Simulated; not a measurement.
Reactions of `[SiH3]C=[Se]`.

Gas-phase electronic energies from the program, PBE0-D4/def2-TZVP geometries. CCSD(T)/CBS adds triple-zeta CCSD(T) − MP2 to the extrapolated MP2 energy (def2 sets, frozen cores). This one scheme is used for every species. Elements past krypton have def2 core potentials. For Se, Sn outer-core shells are correlated without core-valence functions, which leaves a few kJ/mol of doubt a bond. Scalar relativity is left out up to krypton. Each species was taken in one conformer, which may not be the lowest. Close contacts that the SMILES don't draw, and that count in the energies: O···B 1.68 Å in `BCO`.

Problem. Order these by ΔE at CCSD(T)/CBS, lowest first. (Estimate.)
A. `[SiH3]C=[Se]` + `[SiH3]C#CS` → `[SiH3]C#CS[SiH3]` + `C=[Se]`
B. `[SiH3]C=[Se]` + `C[S][Sn][OH]` → `C[S][Sn][O][SiH3]` + `C=[Se]`
C. `[SiH3]C=[Se]` + `BCO` → `BCO[SiH3]` + `C=[Se]`
D. `[SiH3]C=[Se]` + NH₃ → `NC=[Se]` + SiH₄
E. `[SiH3]C=[Se]` + `NC(O)(F)F` → `OC(F)(F)N[SiH3]` + `C=[Se]`

Solution. B (-106.6 kJ/mol), C (-82.5 kJ/mol), A (-59.0 kJ/mol), E (-44.9 kJ/mol), D (-18.7 kJ/mol).

Largest T1 diagnostic: 0.017, for `NC=[Se]`.

Wall times of runs on species here: PBE0-D4/def2-TZVP vibrational analysis (10 runs), 7.5 s to 2.1 min each. They ran on 2 to 4 threads of various AMD EPYC, Arm Neoverse and Intel Xeon processors (where recorded). Some shared hosts; development build.
